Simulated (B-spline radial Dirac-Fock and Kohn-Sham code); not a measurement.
# The Cm atom: differential elastic cross section for positrons at 64.5 keV

These are calculated numbers from a radial atomic solver; the model is relativistic (Dirac) partial waves in the static field of the Dirac-Fock atom, without polarisation or absorption potentials.

```
θ (°)  dσ/dΩ (a₀²/sr)  Sherman function
    0            1130             0.000
    1             269             0.000
    2            68.0             0.000
    3            23.2             0.000
    5            5.02             0.000
    7            1.75             0.000
   10           0.552             0.001
   15           0.145             0.001
   20          0.0553             0.002
   25          0.0252             0.003
   30          0.0132             0.004
   40         0.00474             0.005
   50         0.00215             0.007
   60         0.00113             0.008
   70        0.000666             0.009
   80        0.000427             0.010
   90        0.000293             0.011
  100        0.000213             0.011
  110        0.000163             0.010
  120        0.000131             0.010
  130        0.000109             0.009
  140        9.42e-05             0.007
  150        8.43e-05             0.006
  160        7.80e-05             0.004
  170        7.45e-05             0.002
  180        7.33e-05             0.000
```

The total elastic cross section is 1.41 a₀², the first transport cross section 0.00877 a₀² and the second, weighted with (3/2) sin²θ, 0.0210 a₀². The mean deflection is ⟨1 − cos θ⟩ = 0.00622, and 0.065 % of the collisions scatter beyond 90°.
